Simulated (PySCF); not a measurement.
Species: C2F6Te.
SMILES: `FC(F)(F)[Te]C(F)(F)F`

Theory: PySCF, PBE0-D3(BJ)/def2-SVP geometry optimisation, gas phase, def2 core potentials past Kr.

Take the most abundant isotopes and a rigid rotor. 

Problem. Give the principal moments of inertia and the rotational constants in MHz.

Solution. Ia = 354.70, Ib = 595.82, Ic = 776.22 u·Å²; 505379 MHz·u·Å²/I gives A = 1425, B = 848.2, C = 651.1 MHz.

Problem. What kind of rotor is it?

Solution. An asymmetric top; Ray's κ = -0.490.

Problem. What does the inertial defect say?

Solution. Not planar: Δ = Ic − Ia − Ib = -174.30 u·Å². For a rigid frame Δ = −2 Σ m c², so Σ m c² = 87.15 u·Å² lies off the ab plane. The atom farthest from that plane is 1.13 Å away.

Problem. Give the other two planar moments, Paa and Pbb, and the rms extents of the mass along the axes.

Solution. Paa = Σ m a² = (Ib + Ic − Ia)/2 = 508.67 and Pbb = Σ m b² = (Ia + Ic − Ib)/2 = 267.55 u·Å². With the mass M = 267.90 u, the rms extents √(P/M) along a, b and c are 1.38, 1.00, 0.57 Å.

Problem. Which lines would a microwave search look for?

Solution. The dipole components are |μa| = 0.00 D, |μb| = 1.51 D, |μc| = 0.00 D; the symmetry axis of this C2 structure is b, so μa and μc vanish by symmetry and there are no a-type or c-type lines. Some lines, for components of 0.1 D or more:

```tsv
type	branch	J(Ka,Kc)	MHz	lower level (cm⁻¹)
b	Q	2(1,1) ← 2(0,2)	1013	0.149
b	Q	3(1,2) ← 3(0,3)	1437	0.293
b	Q	3(2,1) ← 3(1,2)	1665	0.341
b	Q	2(2,0) ← 2(1,1)	1772	0.182
b	Q	3(3,0) ← 3(2,1)	3205	0.397
b	R	3(0,3) ← 2(1,2)	3917	0.163
b	R	2(2,1) ← 1(1,0)	4926	0.076
b	R	3(2,2) ← 2(1,1)	6228	0.182
b	R	3(2,1) ← 2(1,2)	7020	0.163
b	R	3(3,1) ← 2(2,0)	7855	0.242
b	R	3(3,0) ← 2(2,1)	7904	0.240
```

Problem. Estimate the classical rotational partition function at 25 K, 298.15 K and 500 K.

Solution. Point group C2, symmetry number σ = 2; q = (√π/σ)·√((kT/h)³/(ABC)), k/h = 20836.6 MHz/K: 11900 at 25 K, 489000 at 298.15 K, 1060000 at 500 K.

Stationary, but not proved a minimum. Constants of a rigid frame at the computed geometry: no zero-point averaging, no centrifugal distortion.

The run took 2.4 min of wall time on an Intel Xeon Platinum 8259CL at 2.50 GHz with one thread, shared host with 96 logical CPUs at a one-minute load of 57, and the process peaked at 0.60 GiB of memory. This is the geometry optimisation.

Shape of the structure used: `[F:1][C:2]([F:3])([F:4])[Te:5][C:6]([F:7])([F:8])[F:9]`: F1–C2–Te5–C6 67°, C2–Te5–C6–F7 -55°.
